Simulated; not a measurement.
Question: The lawrencium ion Lr8+ is in [Rn] 5f9. Calculated with a radial shooting solver on a logarithmic mesh with Libxc functionals: scalar-relativistic Kohn-Sham, LDA (Slater exchange, Perdew-Wang correlation), spin-polarised, spherical densities, finite nucleus; Fermi nuclear charge, rms radius of each element as measured or else 0.836 A^(1/3) + 0.57 fm. Open shells are filled with parallel spins first. One electron is removed from 6p, 6s, 5f, 5d in turn, with full relaxation. Which removal costs least, and what does each cost?

Answer: 5f 146.33 eV; 6p 146.55 eV; 6s 196.84 eV; 5d 300.00 eV. The 5f electron leaves first.

Run times: 5 timed runs behind this took 0.33 to 0.34 s of wall time each (median 0.33 s), on one thread (processor not recorded).
